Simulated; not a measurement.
Cl3+, 14 electrons, occupied as [Ne] 3s2 4s2 (not the ground configuration). All-electron calculation, scalar-relativistic Kohn-Sham, LDA (Slater exchange, Perdew-Wang correlation), spin-polarised, spherical densities, finite nucleus; Fermi nuclear charge, rms radius 3.3654 fm. Program: a radial shooting solver on a logarithmic mesh with Libxc functionals.

Normalised radial functions P(r) = r R(r), r in bohr:

```
   r/bohr * 2s, o 3p (the largest magnitude, 1.56, reaches the edge; | marks zero, & curves that meet)
 0.008196                             o    *
  0.01059                             o     *
  0.01368                             o      *
  0.01767                             o        *
  0.02282                             o         *
  0.02948                             |o          *
  0.03808                             |o           *
  0.04919                             | o          *
  0.06354                             | o         *
  0.08207                             |   o    *
    0.106                             |   *o
   0.1369                          *  |     o
   0.1783                 *           |       o
   0.2304         *                   |       o
   0.2976   *                         |       o
   0.3844  *                          |    o
   0.4965      *                      |o
   0.6414            *           o    |
   0.8285                  o *        |
     1.07              o          *   |
    1.382             o              *|
    1.786                 o           *
    2.307                      o      *
     2.98                          o  *
    3.849                            o*
    4.972                             &
    6.423                             &
    8.297                             &
```

2s: eigenvalue -314.32 eV, 1 radial node at r = 0.124 bohr, <r> = 0.444 bohr, 90 % of the charge inside 0.694 bohr. 3p (empty): eigenvalue -55.858 eV, 1 radial node at r = 0.517 bohr, <r> = 1.42 bohr, 90 % of the charge inside 2.14 bohr.

The run behind this took 0.1 s (wall time) on one thread (processor not recorded).
